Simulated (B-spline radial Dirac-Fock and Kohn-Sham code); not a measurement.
## Compton profile of Es⁷⁺

System: einsteinium as Es⁷⁺, [Rn] 5f6.

Calculated with a radial finite-basis atomic code, using the impulse approximation on Dirac-Fock orbitals of the configuration average with a finite nucleus. pz is in atomic units of momentum; subshell profiles are per electron, for a selection of subshells; open shells are spread over both j values by their weights.

```tsv
pz	J total	J 4p1/2	J 4f5/2	J 4f7/2	J 6p3/2
0	8.363	0.0636	0.0411	0.0418	0.323
0.2	8.324	0.0636	0.0411	0.0418	0.323
0.3	8.274	0.0636	0.0411	0.0418	0.322
0.4	8.200	0.0636	0.0411	0.0418	0.320
0.5	8.103	0.0636	0.0411	0.0418	0.315
0.6	7.980	0.0636	0.0411	0.0418	0.306
0.8	7.661	0.0636	0.0411	0.0418	0.279
1	7.267	0.0636	0.0411	0.0418	0.237
1.2	6.836	0.0635	0.0411	0.0418	0.188
1.4	6.414	0.0634	0.0411	0.0418	0.139
1.6	6.031	0.0633	0.0411	0.0418	0.0960
1.8	5.700	0.0631	0.0411	0.0418	0.0639
2	5.420	0.0628	0.0411	0.0418	0.0427
2.5	4.845	0.0618	0.0411	0.0418	0.0238
3	4.305	0.0602	0.0411	0.0417	0.0228
4	3.262	0.0549	0.0409	0.0415	0.0148
5	2.536	0.0469	0.0402	0.0407	0.00546
7	1.841	0.0278	0.0363	0.0365	0.00248
10	1.200	0.00899	0.0254	0.0252	0.00108
15	0.6039	0.00460	0.00957	0.00922	0.000270
20	0.3489	0.00339	0.00300	0.00282	0.000175
30	0.1432	0.000533	0.000296	0.000265	2.24e-05
40	0.07008	0.000260	3.67e-05	3.13e-05	1.84e-05
60	0.02340	0.000178	1.18e-06	< 1e-6	7.43e-06
100	0.005794	3.20e-05	< 1e-6	< 1e-6	< 1e-6
```

J(0) = 8.363. The 6p3/2 subshell gives the largest part, 15 %.

Mean momentum ⟨p⟩ by subshell (a.u.): 1s1/2 129, 2s1/2 45.8, 2p1/2 59.0, 2p3/2 45.1, 3s1/2 22.4, 3p1/2 26.6, 3p3/2 22.4, 3d3/2 26.9, 3d5/2 25.7, 4s1/2 12.0, 4p1/2 13.6, 4p3/2 11.9, 4d3/2 13.4, 4d5/2 12.9, 4f5/2 14.3, 4f7/2 14.0, 5s1/2 6.24, 5p1/2 6.73, 5p3/2 5.94, 5d3/2 6.14, 5d5/2 5.92, 5f5/2 5.33, 5f7/2 5.23, 6s1/2 2.93, 6p1/2 3.06, 6p3/2 2.67.
